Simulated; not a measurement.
A further run on [MnCl4(bpy)]- (C10H8Cl4MnN2⁻).

```yaml
crystal:
  periodic: [false, false, false]
  atoms:
    - {symbol: Mn, position_ang: [-1.530546, -1.533095, -0.008110]}
    - {symbol: Cl, position_ang: [-1.389217, -1.435276, 2.288209]}
    - {symbol: Cl, position_ang: [-1.450361, -1.409417, -2.304905]}
    - {symbol: N, position_ang: [0.471534, -1.353809, -0.019105]}
    - {symbol: C, position_ang: [1.338588, -2.386045, -0.046098]}
    - {symbol: C, position_ang: [2.719802, -2.205900, -0.028068]}
    - {symbol: C, position_ang: [3.239718, -0.888770, 0.019542]}
    - {symbol: C, position_ang: [2.349093, 0.177437, 0.042651]}
    - {symbol: C, position_ang: [0.953917, -0.063597, 0.020985]}
    - {symbol: C, position_ang: [-0.065414, 0.953710, 0.025122]}
    - {symbol: C, position_ang: [0.173267, 2.349383, 0.036774]}
    - {symbol: C, position_ang: [-0.894629, 3.238065, 0.017204]}
    - {symbol: C, position_ang: [-2.211218, 2.715484, -0.015583]}
    - {symbol: C, position_ang: [-2.389073, 1.333942, -0.024326]}
    - {symbol: N, position_ang: [-1.355071, 0.468728, -0.000586]}
    - {symbol: H, position_ang: [0.860634, -3.379308, -0.077051]}
    - {symbol: H, position_ang: [3.378953, -3.085691, -0.047671]}
    - {symbol: H, position_ang: [4.325795, -0.709313, 0.037782]}
    - {symbol: H, position_ang: [2.716049, 1.213118, 0.078090]}
    - {symbol: H, position_ang: [1.208669, 2.718282, 0.057341]}
    - {symbol: H, position_ang: [-0.716909, 4.324549, 0.024460]}
    - {symbol: H, position_ang: [-3.092331, 3.372938, -0.032953]}
    - {symbol: H, position_ang: [-3.381690, 0.854202, -0.046761]}
    - {symbol: Cl, position_ang: [-3.792441, -1.474312, 0.026729]}
    - {symbol: Cl, position_ang: [-1.467111, -3.795303, -0.023694]}
basis:
  gaussian: {orbitals: def2-mTZVPP, fitting: {mean_field: def2-universal-jkfit}}
total_charge: -1
magnetization: {spin_polarized: true, initial_magnetization: 2}
hamiltonian: {xc: {name: r2SCAN0}, dispersion: d3bj}
scf: {omitted_lower_state_checks: [starts]}
output: {forces: true}
```

```sh
$ dft run in.yaml --threads 2 --pin off --events-out ev --progress --plain --max-ram 32768MiB --backend cuda --devices 0, --max-vram 18GiB
```

It prints (some lines left out):

```
Warning: the engine holds no damping parameters fitted to this dispersion correction and functional, so the run takes those fitted to r2scan0 beside the three-body term, which d3bj leaves out (hamiltonian.dispersion, under Limitations)
Functional definition: r2SCAN0
  name "r2SCAN0"
  cite "Bursch, Neugebauer, Ehlert & Grimme, J. Chem. Phys. 156, 134105 (2022) doi:10.1063/5.0086040"
  cite "Furness, Kaplan, Ning, Perdew & Sun, J. Phys. Chem. Lett. 11, 8208 (2020) doi:10.1021/acs.jpclett.0c02405"
  cite "Furness, Kaplan, Ning, Perdew & Sun, J. Phys. Chem. Lett. 11, 9248 (2020) doi:10.1021/acs.jpclett.0c03077"
  parent r2scan
  parameter a = 0.25
  parameter k0 = 0.174
  parameter k1 = 0.065
  parameter a1 = 4.9479
  exchange = (1 - a)*r2scan_x(k0 = k0, k1 = k1, a1 = a1) + a*exact_x
  correlation = r2scan_c
these checks for a lower state are left out or cut short: starts
1824 factors; integrals over basis functions are off by at most 3.9e-1 eV
mean field evaluation 1: about -94865.1316 eV, gradient 8.2e1 eV
mean field evaluation 2: about -94335.8565 eV, gradient 4.0e2 eV
mean field evaluation 4: about -94886.2885 eV, gradient 2.5e1 eV
mean field evaluation 8: about -94889.6061 eV, gradient 7.5e-1 eV
mean field evaluation 16: about -94889.6252 eV, gradient 2.2e-2 eV
mean field evaluation 32: about -94889.6269 eV, gradient 1.8e-2 eV
mean field -94889.67088841 eV, -3487.1310866199 hartree, gradient 5.6e-6 eV, S^2 2.152086; 0 other end points of the search recorded, 0 dependent functions left out
the calculation of the forces begins
reference -94889.67090310 eV, -3487.1310871598 hartree; 89, 87 occupied and 330, 332 virtual orbitals, 1824 factors
Total energy: -94890.13443301 eV, -3487.1481215699 hartree
Atom 0 at    -1.530546    -1.533095    -0.008110 Å, force    -0.345735    -0.358450    -0.036944 eV/Å
Atom 1 at    -1.389217    -1.435276     2.288209 Å, force     0.167247     0.170501     0.133159 eV/Å
Atom 2 at    -1.450361    -1.409417    -2.304905 Å, force     0.155052     0.156256    -0.151579 eV/Å
Atom 3 at     0.471534    -1.353809    -0.019105 Å, force     1.747107     0.773709     0.049119 eV/Å
Atom 4 at     1.338588    -2.386045    -0.046098 Å, force    -0.284828     0.388857    -0.000121 eV/Å
Atom 5 at     2.719802    -2.205900    -0.028068 Å, force     0.260365     0.782510     0.022702 eV/Å
Atom 6 at     3.239718    -0.888770     0.019542 Å, force    -0.405331    -0.780634    -0.031874 eV/Å
Atom 7 at     2.349093     0.177437     0.042651 Å, force    -0.602625     0.185149     0.000204 eV/Å
Atom 8 at     0.953917    -0.063597     0.020985 Å, force     1.055286    -2.030702    -0.033880 eV/Å
Atom 9 at    -0.065414     0.953710     0.025122 Å, force    -2.033939     1.048619    -0.014573 eV/Å
Atom 10 at     0.173267     2.349383     0.036774 Å, force     0.186776    -0.600926    -0.006657 eV/Å
Atom 11 at    -0.894629     3.238065     0.017204 Å, force    -0.782012    -0.408941    -0.023536 eV/Å
Atom 12 at    -2.211218     2.715484    -0.015583 Å, force     0.783492     0.264556     0.014252 eV/Å
Atom 13 at    -2.389073     1.333942    -0.024326 Å, force     0.390892    -0.287870     0.000246 eV/Å
Atom 14 at    -1.355071     0.468728    -0.000586 Å, force     0.771548     1.757427     0.035212 eV/Å
Atom 15 at     0.860634    -3.379308    -0.077051 Å, force     0.208724     0.684227     0.017489 eV/Å
Atom 16 at     3.378953    -3.085691    -0.047671 Å, force    -0.410285     0.606547     0.016383 eV/Å
Atom 17 at     4.325795    -0.709313     0.037782 Å, force    -0.720690    -0.123930    -0.013203 eV/Å
Atom 18 at     2.716049     1.213118     0.078090 Å, force    -0.197015    -0.692192    -0.020215 eV/Å
Atom 19 at     1.208669     2.718282     0.057341 Å, force    -0.692386    -0.198342    -0.009913 eV/Å
Atom 20 at    -0.716909     4.324549     0.024460 Å, force    -0.122873    -0.720908    -0.002427 eV/Å
Atom 21 at    -3.092331     3.372938    -0.032953 Å, force     0.607605    -0.408992     0.014390 eV/Å
Atom 22 at    -3.381690     0.854202    -0.046761 Å, force     0.683825     0.208872     0.014751 eV/Å
Atom 23 at    -3.792441    -1.474312     0.026729 Å, force    -0.421351     0.001789     0.013810 eV/Å
Atom 24 at    -1.467111    -3.795303    -0.023694 Å, force     0.001152    -0.417132     0.013207 eV/Å
Dipole moment:     2.262429     2.266088     0.002797 e Å
Checks for a lower state left out: starts
```

Hardware: 2 threads of AMD EPYC 7R13 on a shared host and a share (18 GiB) of an NVIDIA H100 80GB HBM3. Wall time 61 s, peak host memory 1.2 GiB.

The highest occupied level of an anion often lies above zero with these methods, and sets without diffuse functions describe the outer electron poorly. The charge -1 triplet is spin-contaminated (final ⟨S²⟩ up to 2.15, 2.00 for a pure state).

The dipole of an ion depends on the origin.
